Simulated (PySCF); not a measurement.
## Computed properties of C4H5BFN, SMILES C1C[C@@H](B1F)C#N

C4H5BFN, SMILES N#C[C@H]1CCB1F. The structure is a stationary point at B3LYP-D3(BJ)/def2-SVP. The structure was generated by enumeration; whether it is a known compound was not checked. The values are those of a single conformer. All values are computed for the isolated molecule unless a solvent is named; none is compared with measurement here.

**Structure.** All 30 harmonic modes at B3LYP-D3(BJ)/def2-SVP (PySCF) are real, so it is a minimum. With heavy atoms numbered as in [N:1]#[C:2][C@H:3]1[CH2:4][CH2:5][B:6]1[F:7], the shortest bond between them is N1–C2 at 1.160 Å and the longest C3–B6 at 1.598 Å.

**Vibrations.** The strongest infrared lines (harmonic, unscaled, degenerate partners summed) lie at 1483 cm⁻¹ (209 km/mol, H 42 %, B 38 %, C 11 %, F 9 %), 1448 cm⁻¹ (144 km/mol, H 58 %, B 28 %), 1028 cm⁻¹ (65 km/mol, C 37 %, B 36 %, H 23 %). The softest mode is at 74 cm⁻¹ and the zero-point energy is 54.4 kcal/mol.

**Electronic structure.** CAM-B3LYP/def2-TZVP (PySCF) places the frontier levels at -9.97 and 0.00 eV, a gap of 9.97 eV, and gives a dipole moment of 4.92 D and a mean polarisability of 59.7 bohr³. PBE/def2-TZVP (PySCF) at the same geometry gives -7.21 and -2.17 eV, so its gap is 4.93 eV narrower. An orbital gap is neither the optical nor the fundamental gap.

**Excitations.** TDDFT-PBE0/def2-SVPD (PySCF) has S1 at 5.82 eV (213 nm, f = 0.003, weak); the most intense of the 10 singlets computed lies at 6.68 eV (f = 0.01). T1 (TDA) is at 5.29 eV. TDDFT-PBE/def2-SVPD (PySCF) puts S1 at 5.18 eV. No vertical singlet excitation falls in the visible range (under 3.1 eV).

**NMR.** GIAO shifts at PBE0/pcSseg-1 (PySCF) (non-relativistic, atoms alike by connectivity averaged): ¹³C from 22.1 to 123.2 ppm against TMS; ¹H from 1.9 to 2.6 ppm against TMS; ¹⁹F at -9.8 ppm against CFCl3; ¹¹B at 43.7 ppm against BF3.
